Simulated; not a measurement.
Cost and result up the ladder for (H2In-mu-OEt)2 (C₄H₁₄In₂O₂) (22 atoms). Charge 0, multiplicity 1. Geometry: PBE-D4/def2-SVP.

```xyz
22

In   -1.030   -0.357    1.423
H    -2.744   -0.530    1.515
H     0.301   -0.410    2.538
O    -0.658    1.364    0.092
C     0.136    2.456    0.547
C     0.098    3.611   -0.444
In   -0.099    0.314   -1.765
H    -1.485    0.334   -2.793
H     1.615    0.512   -1.962
O    -0.378   -1.401   -0.406
C     0.603   -2.429   -0.327
C     0.104   -3.600    0.509
H    -0.258    2.801    1.532
H     1.194    2.141    0.723
H     0.525    3.308   -1.425
H     0.693    4.471   -0.077
H    -0.943    3.949   -0.612
H     0.838   -2.785   -1.357
H     1.563   -2.041    0.099
H     0.857   -4.413    0.548
H    -0.097   -3.285    1.556
H    -0.835   -4.010    0.087
```

The program on 2 threads of AMD EPYC 7R13 on a shared host and a share (18 GiB) of an NVIDIA H100 80GB HBM3. Times are rough, and most runs start from the orbitals of an earlier one. PBE0-D4/def2-TZVP serves as the yardstick here, not as an exact answer. Differences are given only for rows in sets of like size (and for xTB, whose basis is part of the method), since another set adds its own error. Binding counts from free atoms at the same level (In doublet, H doublet, O triplet, C triplet; other spins of the atoms weren't run), without zero-point energy or a counterpoise term.

In the def2 sets In takes a core potential; there is no spin–orbit coupling. HSE06 is defined as in plane-wave codes, on full-range PBE exchange. Correlated methods freeze 14 core orbitals; core or outer-core shells of In are correlated, in sets that lack core-valence functions.

Correlated methods converge slowly with the basis.

```csv
level,functions,binding energy per atom (eV),difference from PBE0-D4/def2-TZVP (eV)
PBE0-D4/def2-TZVP (with forces),370,3.55,0.00
PBE-D4/def2-SVP,206,3.63,–
HSE06-D4/def2-TZVP,370,3.55,0.00
PBE-D4/def2-TZVP (with forces),370,3.60,0.05
BLYP-D4/def2-TZVP,370,3.53,-0.02
r2SCAN-D4/def2-TZVP,370,3.57,0.02
PBE0-D4/def2-SVP,206,3.58,–
CCSD(T)/def2-TZVP,370,3.45,-0.10
```

Question: Estimate how long each takes.

Answer: PBE-D4/def2-SVP 3.6 s; PBE0-D4/def2-SVP 4.4 s; r2SCAN-D4/def2-TZVP 4.7 s; BLYP-D4/def2-TZVP 4.9 s; HSE06-D4/def2-TZVP 6 s; PBE0-D4/def2-TZVP (with forces) 6.5 s; PBE-D4/def2-TZVP (with forces) 6.5 s; CCSD(T)/def2-TZVP 50 s. On shared hardware such times vary by a factor of up to 3.
